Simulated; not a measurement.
Values are calculated unless marked as measured or tabulated.
Initial-state core-level shifts of the einsteinium ion Es+ when its valence configuration changes from [Rn] 5f11 7s1. Level of theory: Dirac Kohn-Sham, PBE, spin-unpolarised, spherical densities, point nucleus; open shells fill j = l - 1/2 first (a radial shooting solver on a logarithmic mesh with Libxc functionals). Shifts are changes of the shell-averaged eigenvalues in eV (positive: less bound).

valence,2s,3p,5d,6s
5f10 7s1 7p1,-7.690,-7.983,-7.673,-6.327
5f10.5 7s1.5,-3.169,-3.309,-3.177,-2.546
5f9 7s1 7p2,-16.069,-16.726,-15.878,-12.788
5f11 6d1,+1.059,+1.036,+1.088,+1.180
5f10 7s1.5 7p0.5,-7.136,-7.431,-7.119,-5.765
5f10 7s2,-6.570,-6.868,-6.553,-5.192
5f10.5 6d0.5 7s1,-2.490,-2.645,-2.488,-1.820
5f12,+5.395,+5.619,+5.494,+4.553
5f8 7s2 7p2,-24.024,-25.108,-23.483,-18.330

Cost: 10 timed runs behind this took 0.21 to 0.24 s of wall time each (median 0.23 s), on one thread (processor not recorded).
